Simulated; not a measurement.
Cr II, 23 electrons, occupied as [Ar] 3d5.

Method: Dirac Kohn-Sham, PBEsol, spin-unpolarised, spherical densities, point nucleus; open shells are shared between the two j in proportion to 2j + 1; computed with a radial shooting solver on a logarithmic mesh with Libxc functionals.

Energy parts (Ry):
part                       energy
total                 -2098.43105
kinetic                2122.81459
electron-nucleus      -5002.27546
Hartree                 875.87324
exchange-correlation    -94.84342

Orbitals (lengths in bohr, moments of r in powers of bohr):
| orbital | occ. | eigenvalue (Ry) | <r> |
|---|---|---|---|
| 1s1/2 | 2 | -432.1885 | 0.06360 |
| 2s1/2 | 2 | -49.45616 | 0.2932 |
| 2p1/2 | 2 | -42.08801 | 0.2580 |
| 2p3/2 | 4 | -41.45328 | 0.2609 |
| 3s1/2 | 2 | -5.93160 | 0.9041 |
| 3p1/2 | 2 | -3.89502 | 0.9627 |
| 3p3/2 | 4 | -3.82057 | 0.9719 |
| 3d3/2 | 2 | -0.72709 | 1.408 |
| 3d5/2 | 3 | -0.72118 | 1.415 |
| 4s1/2 | 0 | -0.72332 | 3.059 |
| 4p1/2 | 0 | -0.43338 | 3.920 |
| 4p3/2 | 0 | -0.42954 | 3.949 |

The highest occupied level is 3d5/2 at -9.812 eV. The configuration is held as typed, so some empty levels lie below it. Summed over all electrons, <r^2> = 22.84 bohr^2, which gives a Langevin (diamagnetic) susceptibility term of -18.1 x 10^-6 cm^3/mol. The density falls to 0.001 e/bohr^3 at r = 3.62 bohr. For comparison, the ionisation energy in NIST's Atomic Spectra Database is 16.486 eV (measured). In exact Kohn-Sham theory the highest level is minus the ionisation energy, but local and semilocal functionals leave it too shallow, through self-interaction and a potential that decays too fast; potentials with the right tail come closer.

Beside tabulated values, note that spin-unpolarised runs miss the spin-polarisation part of the exchange energy of open shells.

Run time: the run behind this took 0.11 s (wall time) on one thread (processor not recorded).
